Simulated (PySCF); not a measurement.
Cl3Ge, charge +1, singlet, geometry from GFN2-xTB (a state made from the parent by changing its charge).

Here is a job for PySCF.
```python
from pyscf import gto, scf, dft

mol = gto.Mole()
mol.atom = '''
    Cl   -1.507441   -1.400475    0.054733
    Ge    0.000000   -0.000000   -0.000000
    Cl   -0.459929    2.005586   -0.052903
    Cl    1.967370   -0.605110   -0.001830
'''
mol.basis = 'def2-svp'
mol.charge = 1
mol.spin = 0
mol.verbose = 4
mol.symmetry = True
mol.build()

mf = dft.RKS(mol)
mf.xc = 'b3lyp'
mf.kernel()
mf.analyze()
```

Problem. Estimate the number of basis functions that B3LYP/def2-SVP in PySCF returns for this input.

Solution. 86

Problem. What is the computed total energy (B3LYP/def2-SVP)?

Solution. -3456.7738 Eh

Problem. Give the HOMO energy at the level B3LYP/def2-SVP.

Solution. -15.11 eV

Problem. What nuclear repulsion energy does B3LYP/def2-SVP give?

Solution. 548.2628 Eh

Problem. Estimate the HOMO-LUMO gap that B3LYP/def2-SVP returns for this input.

Solution. 5.91 eV
